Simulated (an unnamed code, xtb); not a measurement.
One start relaxed at several levels (xtb for GFN2-xTB, else the unnamed code in def2-TZVP; correlated levels with the program's default frozen cores; the unnamed code runs restricted): [SH2F]+, start shape: T-shaped, trans F/H.

```xyz
4

S     -0.0021    -0.2842     0.1794
F      0.4840     0.7461     1.2638
H     -0.4101    -1.1491    -0.7310
H     -0.0718     0.6872    -0.7122
```
Charge +1, spin multiplicity 1.

Bonds are judged by distance (1.2 times the sum of covalent radii, 1.32 for bridging hydrogen, 1.5 where pieces are held stiffly; atoms across a flat four-ring of two O, N, S or halogen bridges, and doubly bridged s-block atoms, are not joined).

```
level     first stationary point  lowering from it (kcal/mol)                                final structure  point group  F–S bonds (Å)  S–H bonds (Å)  lowest mode (cm⁻¹)  rough cost (core-s, shared machine)
--------  ----------------------  ---------------------------  ---------------------------------------------  -----------  -------------  -------------  ------------------  -----------------------------------
GFN2-xTB                 minimum                          0.0  same bonds, pyramidal, angles summing to 281°           Cs          1.583          1.386                 759                                    -
HF                       minimum                          0.0  same bonds, pyramidal, angles summing to 294°           Cs          1.511          1.341                1028                                   10
r2SCAN0                  minimum                          0.0  same bonds, pyramidal, angles summing to 291°           Cs          1.533          1.357                 952                                   30
MP2                      minimum                          0.0  same bonds, pyramidal, angles summing to 292°           Cs          1.545          1.355                 930                                   40
CCSD(T)                  minimum                          0.0  same bonds, pyramidal, angles summing to 292°           Cs            [?]            [?]                 [?]                                  300
```

### Question
Estimate the withheld CCSD(T) entries.

### Answer

- CCSD(T), F–S bonds (Å): 1.548
- CCSD(T), S–H bonds (Å): 1.361
- CCSD(T), lowest mode (cm⁻¹): 914

The run left the plane of its flat start without a push: numerical noise or an electronic solution of lower symmetry broke it.
